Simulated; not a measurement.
Molecule: InCl (charge 0, triplet). 
Structure (B3LYP-D3(BJ)/def2-TZVP minimum search):
SMILES: [Cl][In]
```xyz
2

In     0.0000     0.0000    -0.6188
Cl     0.0000     0.0000     1.7837
```
Charge 0, spin multiplicity 3.

Wanted: vertical singlet-triplet gap (E(singlet) - E(triplet); the singlet is one closed-shell determinant, which may describe it poorly; each state is the SCF solution reached for its spin), in kcal/mol. Cores are frozen in MP2, double hybrids, RPA and coupled cluster. Open shells: UHF or UKS. Spin-orbit coupling is left out. Frozen are the shells of the preceding noble gas and the d and f shells that filled before the atom's block. Past Kr the def2 sets carry scalar-relativistic core potentials. CBS marks a two-point X^-3 extrapolation of the correlation energy; Hartree-Fock from the larger set.

CCSD(T)/CBS(def2-TZVPPD,def2-QZVPPD) gives -74.7 kcal/mol.

Another calculation gave -81.6 kcal/mol. Which level was it?
A) r2SCAN/def2-TZVPD
B) PBE/def2-TZVPD
C) SVWN5/def2-TZVPD

B, PBE/def2-TZVPD. The others give -78.0 (r2SCAN), -85.8 (SVWN5) kcal/mol.
